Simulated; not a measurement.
Reactions of `B[SiH2]O[SiH2]F`.

Isolated molecules relaxed with PBE0-D4/def2-TZVP; ΔE leaves out vibrations. CBS: MP2 limit from def2 TZ/QZ plus the TZ coupled-cluster correction, frozen cores. This one scheme is used for every species. DFT in def2-TZVPP. Elements past krypton have def2 core potentials. For Ge, Sn outer-core shells are correlated without core-valence functions, which leaves a few kJ/mol of doubt a bond. Scalar relativity is left out up to krypton. Each species was taken in one conformer, which may not be the lowest.

```json
{"reaction": "`B[SiH2]O[SiH2]F` + `[CH3][SnH2][F]` → `B[CH2][SnH2][F]` + `F[SiH2]O[SiH3]`", "CCSD(T)/CBS(def2) (kcal/mol)": "-13.3"}
{"reaction": "`B[SiH2]O[SiH2]F` + `O[SiH3]` → `F[SiH2]O[SiH3]` + `B[SiH2]O`", "CCSD(T)/CBS(def2) (kcal/mol)": "0.5"}
{"reaction": "`B[SiH2]O[SiH2]F` + `SS` → `F[SiH2]SS` + `B[SiH2]O`", "CCSD(T)/CBS(def2) (kcal/mol)": "16.5"}
{"reaction": "`B[SiH2]O[SiH2]F` + `CCO` → `B[SiH2]OCC` + `O[SiH2]F`", "CCSD(T)/CBS(def2) (kcal/mol)": "3.8"}
{"reaction": "`B[SiH2]O[SiH2]F` + `C[SiH](C)O[SiH3]` → `BO[SiH](C)C` + `F[SiH2]O[SiH2][SiH3]`", "CCSD(T)/CBS(def2) (kcal/mol)": "-13.0"}
{"reaction": "`B[SiH2]O[SiH2]F` + `OCF` → `FCO[SiH2]F` + `B[SiH2]O`", "CCSD(T)/CBS(def2) (kcal/mol)": "?"}
{"reaction": "`B[SiH2]O[SiH2]F` + `CN1CN=C1O` → `BC1=NCN1C` + `O[SiH2]O[SiH2]F`", "CCSD(T)/CBS(def2) (kcal/mol)": "?"}
{"reaction": "`B[SiH2]O[SiH2]F` + `C[CH2][Al]([CH3])[OH]` → `[CH3][Al]([OH])[SiH2]F` + `B[SiH2]OCC`", "CCSD(T)/CBS(def2) (kcal/mol)": "?"}
{"reaction": "`B[SiH2]O[SiH2]F` + `N[CH2][GeH3]` → `B[SiH2]CN` + `F[SiH2][O][GeH3]`", "CCSD(T)/CBS(def2) (kcal/mol)": "14.0"}
{"reaction": "`B[SiH2]O[SiH2]F` + `F[SiH2]N[SiH3]` → `F[SiH2]O[SiH2]F` + `B[SiH2]N[SiH3]`", "CCSD(T)/CBS(def2) (kcal/mol)": "0.5"}
```

(1) Fill in the missing values. (Estimate.)

Largest T1 diagnostic: 0.014, for `BC1=NCN1C`.

Results:

(1) The calculation gave: `B[SiH2]O[SiH2]F` + `OCF` → `FCO[SiH2]F` + `B[SiH2]O`: +7.1 kcal/mol; `B[SiH2]O[SiH2]F` + `CN1CN=C1O` → `BC1=NCN1C` + `O[SiH2]O[SiH2]F`: -40.9 kcal/mol; `B[SiH2]O[SiH2]F` + `C[CH2][Al]([CH3])[OH]` → `[CH3][Al]([OH])[SiH2]F` + `B[SiH2]OCC`: +49.6 kcal/mol.

Wall-clock times of runs on species here (4 to 15 atoms): PBE0-D4/def2-TZVPP single point (27 runs), 0.65 to 7 s each on 2 to 4 threads, plus one NVIDIA H100 GPU for one of the runs; CCSD(T)/def2-TZVPP single point (27 runs), 2 s to 11 min each on 2 to 4 threads, plus one NVIDIA H100 GPU for 2 of the runs. They ran on various AMD EPYC, Arm Neoverse and Intel Xeon processors (where recorded). Some hosts and some GPUs were shared with other jobs. The program was a development build.
